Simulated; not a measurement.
Two structures of CH$_{10}$OSi$_{2}$, singlet, reached by relaxing down either side of one saddle point (PBE0-D4/def2-TZVP). Energies are electronic, without zero-point energy. Computed with an electronic-structure code (basis: def2-TZVPP and def2-QZVPP); correlated methods freeze the cores. Extrapolation: Hartree–Fock as exp(−7.88 √X), correlation as X^−2.97. First:

Si1  (-0.850, -0.750, 1.062)
O2  (-0.389, -2.162, 0.339)
H3  (-1.525, 0.025, -0.009)
H4  (-1.828, -1.021, 2.156)
C5  (0.589, 0.206, 1.757)
H6  (0.837, -0.219, -1.888)
Si7  (0.281, 1.064, -2.384)
H8  (-0.070, -2.867, 0.902)
H9  (0.244, 1.158, 2.171)
H10  (1.084, -0.347, 2.560)
H11  (1.328, 0.420, 0.982)
H12  (1.106, 1.556, -3.517)
H13  (-1.117, 0.866, -2.840)
H14  (0.309, 2.070, -1.291)
(Å)

Second:

```csv
atom,x (Å),y (Å),z (Å)
Si1,-0.8833,0.5465,0.6537
O2,0.6472,-2.0699,-0.4508
H3,-1.7677,1.6933,1.0170
H4,-1.7046,-0.6873,0.8153
C5,0.6062,0.5043,1.7886
H6,1.1731,-2.1173,-1.2531
Si7,-0.2685,0.7629,-1.6001
H8,-0.1569,-2.5577,-0.6455
H9,0.2951,0.4200,2.8323
H10,1.2301,-0.3548,1.5371
H11,1.2020,1.4136,1.6833
H12,1.2030,0.6043,-1.7753
H13,-0.9417,-0.2580,-2.4528
H14,-0.6339,2.1000,-2.1497
```

(1) Which bonds change from the first to the second?

(2) Give the saddle point's structure and its height above each. (Judge from chemistry; the value comes from the calculation.)

The T1 diagnostic stays at or below 0.013.

Answers

(1) CH₆OSi ([CH3][SiH2][OH]) + SiH₄ → CH₈Si₂ ([CH3][SiH2][SiH3]) + H₂O; bonds formed: Si1–Si7, O2–H6; bonds broken: Si1–O2, H6–Si7.

(2) By the calculation: 2.771 eV above the first and 1.899 eV above the second (CCSD(T) at an estimated basis limit (MP2 extrapolated from triple and quadruple zeta, plus CCSD(T) − MP2 in triple zeta)).
```json
{"atom": "Si1", "x (Å)": "-0.7699", "y (Å)": "-0.3286", "z (Å)": "0.6632"}
{"atom": "O2", "x (Å)": "-0.3310", "y (Å)": "-1.8577", "z (Å)": "-0.2982"}
{"atom": "H3", "x (Å)": "-1.9562", "y (Å)": "0.4641", "z (Å)": "0.2535"}
{"atom": "H4", "x (Å)": "-1.3426", "y (Å)": "-1.2428", "z (Å)": "1.7142"}
{"atom": "C5", "x (Å)": "0.6215", "y (Å)": "0.5388", "z (Å)": "1.5590"}
{"atom": "H6", "x (Å)": "0.1649", "y (Å)": "-1.2975", "z (Å)": "-1.0218"}
{"atom": "Si7", "x (Å)": "0.1283", "y (Å)": "0.7177", "z (Å)": "-1.7683"}
{"atom": "H8", "x (Å)": "0.1223", "y (Å)": "-2.6015", "z (Å)": "0.1325"}
{"atom": "H9", "x (Å)": "0.3172", "y (Å)": "0.7439", "z (Å)": "2.5894"}
{"atom": "H10", "x (Å)": "1.4990", "y (Å)": "-0.1129", "z (Å)": "1.5995"}
{"atom": "H11", "x (Å)": "0.9150", "y (Å)": "1.4690", "z (Å)": "1.0733"}
{"atom": "H12", "x (Å)": "1.4838", "y (Å)": "0.7253", "z (Å)": "-2.4193"}
{"atom": "H13", "x (Å)": "-0.8510", "y (Å)": "0.6940", "z (Å)": "-2.9030"}
{"atom": "H14", "x (Å)": "-0.0013", "y (Å)": "2.0880", "z (Å)": "-1.1741"}
```

Labels in which every atom is bracketed show which atoms are joined, not bond orders.

For scale, one of the runs: CCSD(T)/def2-TZVPP, 286 basis functions, launched by `dft run in.yaml --threads 8 --pin off --events-out ev --progress --plain --max-ram 19148MiB`. Time: 63 s of wall clock on 8 CPU threads of an Intel Xeon Platinum 8259CL; the host was shared. Peak host memory: 8.3 GiB.
